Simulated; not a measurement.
Geometry optimisation, RKS PBE-D4/def2-SVP.

The input (input.yaml):

```yaml
crystal:
  periodic: [false, false, false]
  atoms:
    - { symbol: Sn, position_ang: [-1.077586, 0.299069, -0.080066] }
    - { symbol: H, position_ang: [1.461638, 0.114379, 1.413841] }
    - { symbol: "N", position_ang: [2.120771, 0.221597, 0.615304] }
    - { symbol: C, position_ang: [2.59383, -1.070759, 0.157264] }
    - { symbol: H, position_ang: [1.717112, -1.724158, -0.033208] }
    - { symbol: H, position_ang: [3.138016, -0.951131, -0.802987] }
    - { symbol: H, position_ang: [3.286822, -1.576575, 0.876319] }
    - { symbol: C, position_ang: [3.131453, 1.228234, 0.856579] }
    - { symbol: H, position_ang: [3.661355, 1.454335, -0.092688] }
    - { symbol: H, position_ang: [2.657193, 2.16618, 1.206091] }
    - { symbol: H, position_ang: [3.908342, 0.929188, 1.606023] }
    - { symbol: H, position_ang: [-0.81752, 0.49275, -1.849081] }
    - { symbol: O, position_ang: [-0.675703, -1.716014, -0.189583] }
    - { symbol: H, position_ang: [-0.814522, -2.111793, 0.693192] }
basis:
  gaussian: { orbitals: def2-SVP }
hamiltonian:
  xc: pbe
  dispersion: d4
relax:
  f_tol: 0.03
  max_steps: 50
```

Launched with:

```bash
$ dft run input.yaml --threads 4 --pin off --max-ram 5120MiB --backend cpu --events-out ev --progress --plain --runs-dir out
```

Q: Where does it end, and by what steps?

A: It converged. After 11 steps the energy has fallen by 0.603 eV; H12 moved furthest, 1.36 Å. Joined: Sn1–N3 (3.27 → 2.46 Å).

```csv
step,energy less start (eV),largest force component (eV/Å),accepted
0,0.0000,1.072,yes
1,-0.1450,0.685,yes
2,-0.2524,0.452,yes
3,-0.3482,0.753,yes
4,-0.4309,0.570,yes
5,-0.4877,0.487,yes
6,-0.5399,0.115,yes
7,-0.5815,0.068,yes
8,-0.5962,0.100,yes
9,-0.5982,0.211,yes
10,-0.6025,0.042,yes
11,-0.6028,0.011,yes
```

```xyz
14
Properties=species:S:1:pos:R:3
Sn -0.352 0.437 -0.003
H 1.774 -0.169 1.824
N 1.934 0.046 0.830
C 2.480 -1.148 0.166
H 1.689 -1.926 0.157
H 2.704 -0.890 -0.887
H 3.410 -1.514 0.657
C 2.782 1.237 0.724
H 2.865 1.525 -0.343
H 2.318 2.080 1.274
H 3.808 1.068 1.123
H 0.516 0.553 -1.592
O -0.510 -1.631 -0.128
H -1.127 -1.911 0.576
```

Whether the end is a true minimum wasn't checked by a vibrational analysis.

The run took 15 s on 4 threads of Intel(R) Xeon(R) 6975P-C (Granite Rapids) (shared host), peak memory 0.2 GiB.
